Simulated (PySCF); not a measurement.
**How methods differ on the excitation energy of Ra**

Ra [Rn] 7s2 (1S) → Ra [Rn] 6d2 (3F), as a difference of total energies. Calculation: PySCF 2.14, in aug-cc-pVTZ-X2C (10s9p7d4f, 100 functions); the spin-free X2C one-electron Hamiltonian (Gaussian nucleus). Correlated levels: valence: [Rn] frozen. The calculations carry no spin-orbit coupling.

```tsv
method	excitation energy (eV)
UHF	3.349
LDA	3.470
PBE	3.168
PBE0	3.213
r2SCAN	2.868
MP2 (valence)	3.676
SCS-MP2 (valence)	3.825
```

Task: How much does correlation contribute at MP2 (valence)?

Result: 3.676 − (3.349) = 0.327 eV, measured against UHF.

A first-order spin-orbit estimate (lowest level to lowest level, LS coupling) adds -0.130 eV.
